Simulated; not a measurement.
Reactions of CH8BNOSi, SMILES `CB(N)O[SiH3]`.

Program: an electronic-structure code. Geometries: PBE0-D4/def2-TZVP. ΔE: electronic, gas phase. CBS: MP2 limit from def2 TZ/QZ plus the TZ coupled-cluster correction, frozen cores. This one scheme is used for every species. DFT in def2-TZVPP. For Br, Se outer-core shells are correlated without core-valence functions, which leaves a few kJ/mol of doubt a bond. Scalar relativity is left out up to krypton. Each species was taken in one conformer, which may not be the lowest.

| reaction | HF/CBS(def2) (kcal/mol) | r2SCAN-D4 (kcal/mol) |
| --- | --- | --- |
| `CB(N)O[SiH3]` + `CN[SiH2]Cl` → `CN([SiH3])[SiH2]Cl` + `CB(N)O` | 13.6 | 9.7 |
| `CB(N)O[SiH3]` + HBr → `NB(Br)O[SiH3]` + CH₄ | -20.6 | -21.0 |
| `CB(N)O[SiH3]` + `CNCF` → `CN([SiH3])CF` + `CB(N)O` | 15.8 | 12.2 |
| `CB(N)O[SiH3]` + `CO[SiH](N)O` → `CO[SiH](N)O[SiH3]` + `CB(N)O` | -4.4 | -3.6 |
| `CB(N)O[SiH3]` + `CNB(F)S` → `CN(C)B(F)S` + `NBO[SiH3]` | 16.0 | 16.5 |
| `CB(N)O[SiH3]` + `SB(Cl)Cl` → `CSB(Cl)Cl` + `NBO[SiH3]` | 11.0 | 11.4 |
| `CB(N)O[SiH3]` + `C=[Se]` → `CB(N)C=[Se]` + `O[SiH3]` | 28.7 | 23.1 |
| `CB(N)O[SiH3]` + `N[SiH2][SeH]` → `N[SiH2][Se][SiH3]` + `CB(N)O` | 10.9 | 4.9 |
| `CB(N)O[SiH3]` + `C=CNC` → `C=CN(C)[SiH3]` + `CB(N)O` | 13.2 | 9.0 |
| `CB(N)O[SiH3]` + `C=NC=N` → `C=N/C=N/[SiH3]` + `CB(N)O` | 14.3 | 11.5 |

Q: Give the CCSD(T)/CBS values in the same order. (An estimate is asked.)

A: Computed: 9.1, -20.7, 11.9, -3.8, 15.7, 11.0, 23.1, 5.3, 8.1, 12.5 kcal/mol.

Largest T1 diagnostic: 0.015, for `C=[Se]`.

Wall times of runs on species here (2 to 15 atoms): PBE0-D4/def2-TZVPP single point (25 runs), 0.25 to 4.2 s each on 2 to 4 threads, plus one NVIDIA H100 GPU for 2 of the runs; PBE0-D4/def2-TZVP vibrational analysis (18 runs), 1.7 s to 3.8 min each on 2 to 4 threads. They ran on various AMD EPYC, Arm Neoverse and Intel Xeon processors (where recorded). Some hosts and some GPUs were shared, so the times are rough. The program was a development build.
